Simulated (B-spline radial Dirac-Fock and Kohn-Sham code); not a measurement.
# At⁷⁺: non-radiative channels of the N5 vacancy

System: astatine as At⁷⁺, [Xe] 4f14 5d10.

The computed values come from a radial atomic solver: independent-particle rates on relativistic LDA orbitals of the hole state (multipoles up to L = 3, Coulomb Auger matrix elements, transition energies from Dirac-Fock). Kinetic energies are configuration averages from the vacuum level; the two-hole energies are estimated from single-hole states.

```
transition  kinetic energy (eV)  width (meV)  share (%)
   N5-N6O2                29.05         50.6        1.1
   N5-N7O2                35.12          729       15.7
   N5-N6O3                60.39          103        2.2
   N5-N7O3                66.76          729       15.7
   N5-O1O3                73.56         24.3        0.5
   N5-O2O3                124.0         23.3        0.5
   N5-N6O4                140.8         42.2        0.9
   N5-N6O5                145.1          647       13.9
   N5-N7O4                146.9          641       13.8
   N5-O1O4                151.3         20.8        0.4
   N5-N7O5                151.5         1200       25.7
   N5-O1O5                155.7         88.3        1.9
   N5-O2O5                207.2         64.2        1.4
   N5-O3O5                239.0         87.6        1.9
   N5-O4O5                316.6         80.2        1.7
   N5-O5O5                321.0         90.1        1.9
```

Coster-Kronig rates are the weakest part of this model and often come out 1.5 to 2.5 times too large. The listed channels hold 99 % of the non-radiative rate. Summed by principal shells, of 4.65 eV in all: NNO 88.9 %, NOO 11.1 %.
